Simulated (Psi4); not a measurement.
Here is a job for Psi4.
```
memory 2 GB

molecule mol {
-1 1
N     1.060816   -0.446749   -0.278868
Si   -0.432845    0.146065    0.084595
H     1.844198    0.031176    0.166232
H    -0.949830    0.136331    1.526224
H    -1.448068   -0.671379   -0.651863
H    -0.812176    1.586205   -0.272849
}

set {
  basis 3-21g
  reference rks
}

energy('tpss')
print_variables()
```

### Question
What is the computed number of basis functions (TPSS/3-21G run with Psi4)?

### Answer
30

### Question
What nuclear repulsion energy does TPSS/3-21G give?

### Answer
58.2802 Eh

### Question
Estimate the total energy that TPSS/3-21G returns for this input.

### Answer
-344.784203 Ha

A gas-phase anion may not be bound at this level; its values then depend on the basis.
